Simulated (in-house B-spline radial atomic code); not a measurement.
Orbital energies and mean radii along the 100-electron series, configuration [Rn] 5f14. The effective charge is n√(-2ε), a non-relativistic measure. Computed with a B-spline radial code for spherical atoms: Dirac-Hartree-Fock, average of the configuration, finite nuclei.

For ions that NIST doesn't list, the configuration is carried over from the isoelectronic series.

| ion | Z | energy of 5f5/2 (Eh) | mean radius of 5f5/2 (bohr) | energy of 5f7/2 (Eh) | mean radius of 5f7/2 (bohr) | energy of 5p3/2 (Eh) | mean radius of 5p3/2 (bohr) | energy of 6p1/2 (Eh) | mean radius of 6p1/2 (bohr) | effective charge of 5f5/2 |
| --- | --- | --- | --- | --- | --- | --- | --- | --- | --- | --- |
| No2+ | 102 | -1.1055 | 1.0117 | -1.0086 | 1.052 | -11.976 | 0.64587 | -2.2651 | 1.3508 | 7.4348 |
| Lr3+ | 103 | -1.7595 | 0.95546 | -1.6529 | 0.98696 | -12.985 | 0.63483 | -2.8849 | 1.2993 | 9.3795 |
| Rf4+ | 104 | ? | ? | ? | ? | ? | ? | ? | ? | ? |
| Db5+ | 105 | -3.2755 | 0.8694 | -3.1451 | 0.89278 | -15.239 | 0.61342 | -4.3001 | 1.2043 | 12.798 |
| Sg6+ | 106 | -4.125 | 0.8347 | -3.9811 | 0.85582 | -16.468 | 0.60307 | -5.0861 | 1.1615 | 14.361 |
| Bh7+ | 107 | -5.0304 | 0.80384 | -4.8721 | 0.82326 | -17.758 | 0.59297 | -5.9216 | 1.1216 | 15.859 |
| Hs8+ | 108 | -5.9894 | 0.77605 | -5.8158 | 0.79416 | -19.107 | 0.58313 | -6.8052 | 1.0844 | 17.305 |
| Mt9+ | 109 | -7.0001 | 0.75079 | -6.8103 | 0.76783 | -20.513 | 0.57353 | -7.7362 | 1.0496 | 18.708 |
| Ds10+ | 110 | -8.061 | 0.72764 | -7.854 | 0.74381 | -21.973 | 0.56419 | -8.7143 | 1.017 | 20.076 |
| Rg11+ | 111 | ? | ? | ? | ? | ? | ? | ? | ? | ? |
| Cn12+ | 112 | ? | ? | ? | ? | ? | ? | ? | ? | ? |
| Fl14+ | 114 | -12.785 | 0.65084 | -12.5 | 0.66466 | -28.339 | 0.52925 | -13.098 | 0.90408 | 25.283 |
| Mc15+ | 115 | -14.081 | 0.63467 | -13.774 | 0.64808 | -30.056 | 0.52109 | -14.314 | 0.87945 | 26.534 |
| Lv16+ | 116 | -15.424 | 0.61945 | -15.093 | 0.63249 | -31.823 | 0.51316 | -15.578 | 0.85601 | 27.77 |
| Ts17+ | 117 | -16.81 | 0.60508 | -16.456 | 0.6178 | -33.639 | 0.50543 | -16.892 | 0.83364 | 28.992 |
| Og18+ | 118 | -18.241 | 0.59148 | -17.862 | 0.60392 | -35.504 | 0.49791 | -18.256 | 0.81226 | 30.2 |

Fill in the row of Rf4+.

energy of 5f5/2 (Eh): -2.4855; mean radius of 5f5/2 (bohr): 0.90906; energy of 5f7/2 (Eh): -2.3675; mean radius of 5f7/2 (bohr): 0.93564; energy of 5p3/2 (Eh): -14.076; mean radius of 5p3/2 (bohr): 0.62401; energy of 6p1/2 (Eh): -3.5653; mean radius of 6p1/2 (bohr): 1.2502; effective charge of 5f5/2: 11.148.

Fill in the row of Rg11+.

energy of 5f5/2 (Eh): -9.1708; mean radius of 5f5/2 (bohr): 0.7063; energy of 5f7/2 (Eh): -8.9458; mean radius of 5f7/2 (bohr): 0.72173; energy of 5p3/2 (Eh): -23.487; mean radius of 5p3/2 (bohr): 0.5551; energy of 6p1/2 (Eh): -9.7395; mean radius of 6p1/2 (bohr): 0.98631; effective charge of 5f5/2: 21.414.

Fill in the row of Cn12+.

energy of 5f5/2 (Eh): -10.329; mean radius of 5f5/2 (bohr): 0.68651; energy of 5f7/2 (Eh): -10.085; mean radius of 5f7/2 (bohr): 0.70132; energy of 5p3/2 (Eh): -25.053; mean radius of 5p3/2 (bohr): 0.54625; energy of 6p1/2 (Eh): -10.812; mean radius of 6p1/2 (bohr): 0.95737; effective charge of 5f5/2: 22.725.

How does the screening of 5f5/2 change?

Z less the effective charge goes from 94.57 at Z = 102 to 87.80 at Z = 118.

Time and hardware: 16 timed runs behind this needed 1.2 to 2.4 s of wall time each (median 1.7 s), on one thread (processor not recorded).
